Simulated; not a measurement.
Values are calculated unless marked as measured or tabulated.
Q: Isoelectronic series with 19 electrons, all held in the configuration [Ar] 3d1, which need not be the ground one along the series. Level of theory: scalar-relativistic Kohn-Sham, BLYP, spin-polarised, spherical densities, point nucleus; open shells are filled with parallel spins first (spin-orbit coupling, left out, can overturn this in heavy ions) (a radial shooting solver on a logarithmic mesh with Libxc functionals). Total energies (hartree) and orbital eigenvalues (hartree) (* marks an orbital that is empty in some or all of the ions):

ion    E (hartree)   4s down*     4s up*   3d down*      3d up    3p down
Yb51+  -11591.8567  -100.6450  -100.7381  -166.4261  -166.7328  -179.8371
Hf53+  -12347.7726  -108.4959  -108.5931  -179.0008  -179.3184  -193.3301
W55+   -13132.4724  -116.6866  -116.7880  -192.0391  -192.3675  -207.3472
Pt59+  -14791.1744  -134.1206  -134.2307  -219.5123  -219.8624  -236.9760
Hg61+  -15666.8003  -143.3818  -143.4965  -233.9502  -234.3112  -252.5995
Pb63+  -16574.4706  -153.0194  -153.1388  -248.8580  -249.2298  -268.7709
Po65+  -17515.1770  -163.0443  -163.1685  -264.2371  -264.6198  -285.4965
Rn67+  -18489.9991  -173.4687  -173.5979  -280.0894  -280.4829  -302.7833
Ra69+  -19500.1155  -184.3058  -184.4403  -296.4166  -296.8210  -320.6382
Th71+  -20546.8177  -195.5703  -195.7101  -313.2205  -313.6358  -339.0686
U73+   -21631.5253  -207.2780  -207.4234  -330.5030  -330.9292  -358.0822
Pu75+  -22755.8058  -219.4466  -219.5978  -348.2660  -348.7031  -377.6867
Cm77+  -23921.3969  -232.0957  -232.2528  -366.5115  -366.9594  -397.8905
Cf79+  -25130.2353  -245.2470  -245.4103  -385.2413  -385.7001  -418.7019
Fm81+  -26384.4910  -258.9248  -259.0946  -404.4575  -404.9273  -440.1297
No83+  -27686.6103  -273.1565  -273.3330  -424.1621  -424.6428  -462.1829
Rf85+  -29039.3700  -287.9731  -288.1566  -444.3571  -444.8488  -484.8709

Estimate the row of Os57+.

A: E (hartree) -13946.6795; 4s down* -125.2253; 4s up* -125.3310; 3d down* -205.5424; 3d up -205.8816; 3p down -221.8939.

Run times: 18 timed runs behind this needed 0.18 to 0.23 s of wall time each (median 0.2 s), on one thread (processor not recorded).
